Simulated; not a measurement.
`CC1B[Te]1` + `BNCO` → `CBNCO` + `B1C[Te]1`  (formal exchange of groups at a C–C bond)

Gas-phase electronic energies from the program, PBE0-D4/def2-TZVP geometries. CCSD(T)/CBS adds triple-zeta CCSD(T) − MP2 to the extrapolated MP2 energy (def2 sets, frozen cores). def2 core potentials past Kr. For Te outer-core shells are correlated without core-valence functions, which leaves a few kJ/mol of doubt a bond. One conformer a species, not always the lowest.

| species | CCSD/CBS(def2) energy (Eh) |
| --- | --- |
| `CC1B[Te]1` | -371.58381 |
| `BNCO` | -196.32765 |
| `CBNCO` | -235.59798 |
| `B1C[Te]1` | -332.32893 |

(1) Work out ΔE.

Largest T1 diagnostic among the species: 0.018.

Answers

(1) ΔE = (-235.59798) + (-332.32893) − (-371.58381) − (-196.32765) = -0.01545 Eh = -9.7 kcal/mol. CCSD(T)/CBS gives -9.3 kcal/mol.

In def2-TZVPP, CCSD(T) changes the Hartree–Fock value by +0.8 kcal/mol (the triples alone add +0.4 kcal/mol) and MP2 changes it by +1.5 kcal/mol. The D4 term adds +0.8 kcal/mol with B3LYP and +0.4 kcal/mol with PBE0; it sums over pairs of atoms, weighted by their polarisabilities, and B3LYP, whose exchange is more repulsive, gets the larger term.

B3LYP here is the variant with VWN-RPA as its local correlation; programs differ in this.

Wall-clock times of runs on species here (6 to 13 atoms): PBE0-D4/def2-TZVPP single point (4 runs), 2.1 to 8 s each on 2 to 4 threads; PBE0-D4/def2-TZVP vibrational analysis (3 runs), 67 s to 2.3 min each on 2 threads. They ran on various Arm Neoverse and Intel Xeon processors. The hosts were shared with other jobs. The program was a development build.
